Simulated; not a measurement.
The numbers below are computed, except where a source is named.
The fermium ion Fm58+, 42 electrons, occupied as [Kr] 4d6. Level of theory: scalar-relativistic Kohn-Sham, BLYP, spin-unpolarised, spherical densities, point nucleus (a radial shooting solver on a logarithmic mesh with Libxc functionals).

Normalised radial functions P(r) = r R(r), r in bohr:

```
   r/bohr * 3d (the largest magnitude, 2.92, reaches the edge; | marks zero)
 0.001547 *
 0.001999 *
 0.002562 *
 0.003309 *
  0.00424 *
 0.005477 *
 0.007019 *
 0.008995 |*
  0.01162 | *
  0.01489 |  *
  0.01923 |    *
  0.02465 |        *
  0.03184 |              *
   0.0408 |                       *
  0.05228 |                                 *
  0.06753 |                                             *
  0.08654 |                                                     *
   0.1118 |                                                      *
   0.1433 |                                              *
   0.1851 |                               *
   0.2371 |               *
   0.3039 |     *
   0.3925 |*
    0.503 *
   0.6498 *
   0.8327 *
    1.076 *
    1.378 *
```

3d: eigenvalue -7689.2 eV, 0 radial nodes, <r> = 0.123 bohr, 90 % of the charge inside 0.189 bohr.

Timing: the run behind this took 0.17 s (wall time) on one thread (processor not recorded).
